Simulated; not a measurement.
Rn III, 84 electrons, occupied as [Hg] 6p4 (the NIST ground configuration).

Calculated with a radial shooting solver on a logarithmic mesh with Libxc functionals: scalar-relativistic Kohn-Sham, LDA (Slater exchange, Perdew-Wang correlation), spin-polarised, spherical densities, finite nucleus; open shells are filled with parallel spins first (spin-orbit coupling, left out, can overturn this in heavy ions); Fermi nuclear charge, rms radius 5.6915 fm.

Energy parts (hartree):
| part | energy |
|---|---|
| total | -23534.0138 |
| kinetic | 26958.7960 |
| electron-nucleus | -58974.8717 |
| Hartree | 8888.7385 |
| exchange-correlation | -406.6766 |

Orbitals (lengths in bohr, moments of r in powers of bohr):
\begin{tabular}{lrrrr}
orbital & occ. & eigenvalue (hartree) & <r> & <r^2> \\ \hline
1s up & 1 & -3619.696 & 0.01505 & 0.0003157 \\
1s down & 1 & -3619.694 & 0.01505 & 0.0003157 \\
2s up & 1 & -659.8667 & 0.06330 & 0.004758 \\
2s down & 1 & -659.8657 & 0.06330 & 0.004758 \\
2p up & 3 & -560.1487 & 0.05801 & 0.004121 \\
2p down & 3 & -560.1472 & 0.05801 & 0.004121 \\
3s up & 1 & -162.3842 & 0.1633 & 0.03052 \\
3s down & 1 & -162.3830 & 0.1633 & 0.03052 \\
3p up & 3 & -134.1743 & 0.1660 & 0.03199 \\
3p down & 3 & -134.1729 & 0.1660 & 0.03199 \\
3d up & 5 & -107.0289 & 0.1506 & 0.02653 \\
3d down & 5 & -107.0277 & 0.1506 & 0.02653 \\
4s up & 1 & -39.24026 & 0.3570 & 0.1437 \\
4s down & 1 & -39.23831 & 0.3570 & 0.1437 \\
4p up & 3 & -29.99698 & 0.3819 & 0.1657 \\
4p down & 3 & -29.99486 & 0.3819 & 0.1657 \\
4d up & 5 & -19.81724 & 0.3990 & 0.1834 \\
4d down & 5 & -19.81492 & 0.3990 & 0.1834 \\
4f up & 7 & -8.71380 & 0.4072 & 0.1963 \\
4f down & 7 & -8.71132 & 0.4071 & 0.1963 \\
5s up & 1 & -8.14472 & 0.7683 & 0.6605 \\
5s down & 1 & -8.13946 & 0.7682 & 0.6602 \\
5p up & 3 & -5.43354 & 0.8702 & 0.8517 \\
5p down & 3 & -5.42754 & 0.8697 & 0.8504 \\
5d up & 5 & -2.43779 & 1.075 & 1.323 \\
5d down & 5 & -2.42625 & 1.071 & 1.311 \\
6s up & 1 & -1.51883 & 1.806 & 3.646 \\
6s down & 1 & -1.47777 & 1.800 & 3.625 \\
6p up & 3 & -0.94620 & 2.236 & 5.611 \\
6p down & 1 & -0.90124 & 2.248 & 5.684 \\
\end{tabular}

The highest occupied level is 6p down at -24.524 eV. For comparison, the ionisation energy in NIST's Atomic Spectra Database is 29 eV (semi-empirical). In exact Kohn-Sham theory the highest level is minus the ionisation energy, but local and semilocal functionals leave it too shallow, through self-interaction and a potential that decays too fast; potentials with the right tail come closer. Summed over all electrons, <r^2> = 55.80 bohr^2, which gives a Langevin (diamagnetic) susceptibility term of -44.2 x 10^-6 cm^3/mol. The electron density at the nucleus is 4.076e+06 e/bohr^3 (large components only).

Time and hardware: the calculation behind this took 0.24 s (wall time) on one thread (processor not recorded).
